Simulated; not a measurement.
Rg, configuration [Rn] 5f13 6d10 7s2 (a chosen configuration; the ground configuration is not known). Method: scalar-relativistic Kohn-Sham, r2SCAN, spin-unpolarised, spherical densities, finite nucleus; meta-GGA in the generalised Kohn-Sham scheme; Fermi nuclear charge, rms radius 6.05 fm (estimated from 0.836 A^(1/3) + 0.57 fm); computed with a radial shooting solver on a logarithmic mesh with Libxc functionals.

Normalised radial functions P(r) = r R(r), r in bohr:

r	5p	6s	5f
0.001829	0.0326	0.1829	0.0000
0.002498	0.0517	0.1948	0.0000
0.003413	0.0812	0.1956	0.0000
0.004625	0.1240	0.1791	0.0000
0.006319	0.1872	0.1360	0.0001
0.008633	0.2728	0.0599	0.0003
0.01179	0.3766	-0.0488	0.0010
0.01611	0.4778	-0.1722	0.0030
0.02201	0.5276	-0.2648	0.0084
0.03007	0.4466	-0.2555	0.0229
0.04075	0.1696	-0.0926	0.0570
0.05568	-0.2917	0.1931	0.1335
0.07606	-0.6794	0.3842	0.2781
0.1039	-0.5564	0.1998	0.4946
0.142	0.2280	-0.3059	0.7066
0.1939	0.9680	-0.5062	0.7206
0.2649	0.5731	0.0777	0.3232
0.3591	-0.7848	0.7173	-0.4227
0.4906	-1.6640	0.3120	-1.1318
0.6702	-1.2518	-0.8115	-1.3030
0.9156	-0.4642	-1.2650	-0.9483
1.251	-0.0844	-0.8201	-0.4684
1.709	-0.0067	-0.2797	-0.1569
2.334	-0.0002	-0.0498	-0.0343
3.164	0.0000	-0.0045	-0.0048
4.322	0.0000	-0.0001	-0.0003
5.905	0.0000	0.0000	0.0000
8.067	0.0000	0.0000	0.0000

5p: eigenvalue -484.32 eV, 3 radial nodes at r = 0.0461, 0.132, 0.304 bohr, <r> = 0.533 bohr, 90 % of the charge inside 0.753 bohr. 6s: eigenvalue -133.35 eV, 5 radial nodes at r = 0.0104, 0.0454, 0.119, 0.257, 0.537 bohr, <r> = 0.947 bohr, 90 % of the charge inside 1.33 bohr. 5f: eigenvalue -72.002 eV, 1 radial node at r = 0.306 bohr, <r> = 0.721 bohr, 90 % of the charge inside 1.09 bohr.

Time and hardware: the run behind this needed 0.17 s of wall time on one thread (processor not recorded).
